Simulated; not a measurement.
Gas-phase electronic energies from the program, PBE0-D4/def2-TZVP geometries. CCSD(T)/CBS is the MP2 limit (def2-TZVPP, def2-QZVPP) plus CCSD(T) − MP2 in def2-TZVPP, frozen cores. DFT in def2-TZVPP. B3LYP here is the variant with VWN-RPA as its local correlation; programs differ in this. Elements past krypton have def2 core potentials. For Sn outer-core shells are correlated without core-valence functions, which leaves a few kJ/mol of doubt a bond. One conformer a species, not always the lowest.

`C=C[SiH2][SnH3]` + `F[SiH](F)S` → `C=C[SiH2]S[SiH](F)F` + `[SnH4]`  (cleavage of the Si–Sn bond)

(1) Is it downhill or uphill in electronic energy at CCSD(T)/CBS, and by how much? (Best estimate.)

(2) What do these levels give: ωB97M-V, PBE, r2SCAN, B3LYP, HF/def2-QZVPP, HF/CBS(def2)? (An estimate is asked.)

Largest T1 diagnostic among the species: 0.013.

Answers

(1) The calculation gave: Downhill: ΔE = -40.9 kJ/mol.

(2) The calculation gave: ωB97M-V -49.3, PBE -32.5, r2SCAN -44.3, B3LYP -35.0, HF/def2-QZVPP -45.9, HF/CBS(def2) -45.8 kJ/mol.

The D4 term adds −11.0 kJ/mol with B3LYP and −6.3 kJ/mol with PBE0; it sums over pairs of atoms, weighted by their polarisabilities, and B3LYP, whose exchange is more repulsive, gets the larger term. From PBE to PBE0 (25 % exact exchange), in def2-TZVPP and without D4, ΔE moves by −4.1 kJ/mol.

Wall-clock times of runs on species here (5 to 13 atoms): PBE0-D4/def2-TZVPP single point (4 runs), 0.6 to 2.4 s each on 2 to 4 threads, plus one NVIDIA H100 GPU for one of the runs; PBE0-D4/def2-TZVP vibrational analysis (2 runs), 22 to 78 s each on 2 threads. They ran on AMD EPYC 7R13 or Intel Xeon 6975P-C (where recorded). Some hosts and some GPUs were shared, so the times are rough. The program was a development build.
